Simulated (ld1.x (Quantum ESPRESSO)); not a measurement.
# protactinium: PAW pseudisation with PBE, scalar-relativistic reference atom.

ld1.x (Quantum ESPRESSO) 7.5 input, shortened:

```
&input
   title='Pa', zed=91., rel=1, dft='PBE', iswitch=3,
   config='[Rn] 5f2 6d1 7s2 7p0'
 /
 &inputp
   pseudotype=3, lpaw=.true., tm=.true., lloc=-1, rcloc=3.00,
   nlcc=.true.,
   which_augfun='PSQ', rmatch_augfun_nc=.true.
 /
8
6S  1  0   2.00   0.00  1.90  2.20  0.0
7S  2  0   2.00   0.00  1.90  2.20  0.0
6P  2  1   6.00   0.00  3.00  3.95  0.0
7P  3  1   0.00   0.00  3.00  3.95  0.0
6D  3  2   1.00   0.00  2.75  3.00  0.0
6D  3  2   0.00   4.15  2.75  3.00  0.0
5F  4  3   2.00   0.00  1.10  1.30  0.0
5F  4  3   0.00   0.65  1.10  1.30  0.0
 &test
   configts(1)='5f2 6s2 6p6 6d1 7s2 7p0'
 /
```

All-electron outer shells of the reference configuration (PBE, scalar-relativistic, ld1.x):

```json
{"shell": "5p", "level (eV)": "-196.92", "outermost node (bohr)": "0.41", "outermost maximum (bohr)": "0.71"}
{"shell": "5d", "level (eV)": "-93.11", "outermost node (bohr)": "0.43", "outermost maximum (bohr)": "0.82"}
{"shell": "6s", "level (eV)": "-45.67", "outermost node (bohr)": "0.80", "outermost maximum (bohr)": "1.39"}
{"shell": "6p", "level (eV)": "-22.40", "outermost node (bohr)": "0.91", "outermost maximum (bohr)": "1.65"}
{"shell": "7s", "level (eV)": "-4.16", "outermost node (bohr)": "1.79", "outermost maximum (bohr)": "3.54"}
{"shell": "6d", "level (eV)": "-2.37", "outermost node (bohr)": "1.10", "outermost maximum (bohr)": "2.46"}
{"shell": "5f", "level (eV)": "-2.35", "outermost node (bohr)": "0.45", "outermost maximum (bohr)": "1.11"}
{"shell": "7p", "level (eV)": "-1.16", "outermost node (bohr)": "2.27", "outermost maximum (bohr)": "5.02"}
```

Results:

```
Configuration tests                       : test run stopped at test 3 of 7 (negative rho)
Lowest eigenvalue of the overlap operator : -0.83 (p channel); it is negative, so in a basis up to 400 Ry S is not positive definite and the file is unfit for use
Density cutoff estimated by the generator : 445 Ry
```

The ghost test of this file was not conclusive. Its overlap operator is not positive definite in a basis up to 400 Ry (lowest eigenvalue s -0.03, p -0.83), so the file is unfit for use: the generalised eigenproblem breaks down once the basis is large enough, and its test numbers describe a broken file.

Generation and tests took about 2.9 s on one core of a shared server CPU.
